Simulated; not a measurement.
The gradient vanishes at this geometry of RhH3 (point group C3v).

```xyz
4

Rh    -0.0294     0.0291     0.7203
H      1.1706    -0.0360    -0.1918
H     -0.5462     1.0089    -0.3037
H     -0.5950    -1.0019    -0.2248
```
Charge 0, spin multiplicity 1.

Problem. Is this stationary point a minimum or a saddle point for CAM-B3LYP/def2-TZVP with def2 ECPs, unrestricted? Give the evidence from the Hessian.

Solution. Minimum. Modes (cm⁻¹): 742, 742, 772, 2272, 2273, 2351. No other multiplicity that converged ends lower. At this point <S²> = 0.00. Spin–orbit coupling is left out, which matters for heavy atoms.
